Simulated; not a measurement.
Consider the formal exchange of groups at the Se–B bond: `C[B]([GeH3])[SeH]` + `CC(F)F` → `CC(F)(F)[SeH]` + `C[BH][GeH3]`.

Calculated with an electronic-structure code (gas phase, PBE0-D4/def2-TZVP geometries, no zero-point term in ΔE). CBS: MP2 limit from def2 TZ/QZ plus the TZ coupled-cluster correction, frozen cores. Functionals use def2-TZVPP. For Ge, Se outer-core shells are correlated without core-valence functions, which leaves a few kJ/mol of doubt a bond. Scalar relativity is left out up to krypton. Each species was taken in one conformer, which may not be the lowest.

Is it downhill or uphill in electronic energy at CCSD(T)/CBS, and by how much? (An estimate is asked.)

The program gave: Uphill: ΔE = +37.0 kcal/mol.

What do these levels give: r2SCAN-D4, PBE, MP2/def2-TZVPP, HF/def2-QZVPP, HF/CBS(def2), MP2/CBS(def2)? (Estimate.)

The calculation gave: r2SCAN-D4 35.9, PBE 35.8, MP2/def2-TZVPP 38.5, HF/def2-QZVPP 35.5, HF/CBS(def2) 35.5, MP2/CBS(def2) 38.3 kcal/mol.

Largest T1 diagnostic among the species: 0.012.

From PBE to PBE0 (25 % exact exchange), in def2-TZVPP and without D4, ΔE moves by +0.9 kcal/mol. In def2-TZVPP, CCSD(T) changes the Hartree–Fock value by +1.5 kcal/mol (the triples alone add +0.2 kcal/mol) and MP2 changes it by +2.7 kcal/mol.

Wall-clock times of runs on species here (8 to 11 atoms): PBE0-D4/def2-TZVPP single point (4 runs), 2 to 4.4 s each; CCSD(T)/def2-TZVPP single point (4 runs), 63 s to 5.5 min each. They ran on 2 to 4 threads of Arm Neoverse V1 or Intel Xeon Platinum 8581C (where recorded). Some hosts were shared, and the program was a development build.
